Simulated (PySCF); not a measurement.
# C2H8O2Si: core ionisation energies

Species: C2H8O2Si.
Structure used (PBE0-D3(BJ)/def2-SVP), in Å, numbered top down from 1:
```xyz
13
C2H8O2Si angstrom
C      2.1046    0.2621    0.3226
O      1.1235    0.6149   -0.6143
Si    -0.0813   -0.4073   -1.1182
O     -1.1354   -0.7936    0.1012
C     -2.0279    0.1109    0.6912
H      2.6732   -0.6328    0.0084
H      1.6704    0.0564    1.3171
H      2.8146    1.0966    0.4248
H     -0.7821    0.3361   -2.2001
H      0.4855   -1.7114   -1.5560
H     -2.5833    0.6994   -0.0626
H     -2.7612   -0.4504    1.2902
H     -1.5093    0.8200    1.3603
```

The calculation used PySCF, delta-SCF UKS SCAN, pcX-2 on the ionised atom, pcseg-1 elsewhere, spin-free X2C. Binding energies are ΔSCF values: E(core-ionised, relaxed orbitals) − E(ground state) at a fixed geometry, referred to the vacuum level.

Q: Give the core binding energies atom by atom.

A: 
```json
{"atom(s)": "Si3", "bonded to": "2 O and 2 H", "level": "Si 1s", "binding energy (eV)": "1847.66", "2p1/2 (eV)": "–", "count": "1"}
{"atom(s)": "O2/O4", "bonded to": "C and Si", "level": "O 1s", "binding energy (eV)": "538.10", "2p1/2 (eV)": "–", "count": "2"}
{"atom(s)": "C1/C5", "bonded to": "O and 3 H", "level": "C 1s", "binding energy (eV)": "292.46", "2p1/2 (eV)": "–", "count": "2"}
{"atom(s)": "Si3", "bonded to": "2 O and 2 H", "level": "Si 2p3/2", "binding energy (eV)": "107.63", "2p1/2 (eV)": "108.25", "count": "1"}
```

Q: Express the binding energy of Si 2p3/2 of Si3 in atomic units and per mole.

A: 107.63 eV = 3.9553 Eh = 10385 kJ/mol.

Topologically equivalent atoms share the value of their first member; where this conformer doesn't relate them by symmetry, their own values could differ. The 2p values add to the ΔSCF energy of one spin-free hole a correction within the shell (spin–orbit coupling, ligand field). 2p1/2 minus 2p3/2 (ligand field included): Si 0.62 eV. The structure is a single PBE0-D3(BJ)/def2-SVP conformer in the gas phase; no vibrational or solvent corrections.

Run time: the PySCF run behind this (13 atoms in its input) needed 28 s of wall time on one thread of Intel Xeon Platinum 8259CL, with a peak memory of 0.56 GiB. The host was shared with other jobs, which can slow a run.
